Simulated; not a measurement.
Ionisation ladder of iron, from Fe XXIII to Fe XXVI. Each ion is in the ground configuration listed by NIST, and IE = E(next ion) - E(this ion), with E = 0 for the bare nucleus. Calculated with a radial shooting solver on a logarithmic mesh with Libxc functionals: non-relativistic Kohn-Sham, LDA (Slater exchange, Perdew-Wang correlation), spin-unpolarised, spherical densities, point nucleus.

species   configuration  E (hartree)  IE, Delta-SCF (eV)  -e(HOMO) (eV)  HOMO  <r> HOMO (bohr)  IE, NIST (eV)       kind  error (eV)
Fe XXIII       [He] 2s2   -802.83743              1930.1         1885.2    2s            0.245           1950  semi-emp.       -20.3
Fe XXIV        [He] 2s1   -731.90705              2015.3         1974.5    2s            0.243         2045.8     theory       -30.4
Fe XXV             [He]   -657.84483              8770.5         8577.7    1s           0.0587         8828.2     theory       -57.7
Fe XXVI             1s1   -335.53495              9130.4         8960.5    1s           0.0580         9277.7     theory      -147.3

Reference values: NIST Atomic Spectra Database (exp. = measured, semi-emp. = semi-empirical, theory = theoretical value adopted there). Errors are taken from the NIST values before rounding. The ionisation energy per charge of the ion left behind rises most, in proportion, at Fe XXV ([He]), from 83.972 to 350.82 eV. Relativity is left out here; it binds the outer s electron of Fe25+ more strongly by about 86 eV or 0.92 % (one-electron estimate). Spin polarisation and multiplet splitting are left out, so open shells lie too high by an amount that depends on their filling.

Beside tabulated values, note that spin-unpolarised runs miss the spin-polarisation part of the exchange energy of open shells.

Cost: 4 timed runs behind this took 0.02 to 0.04 s of wall time each, on one thread (processor not recorded).
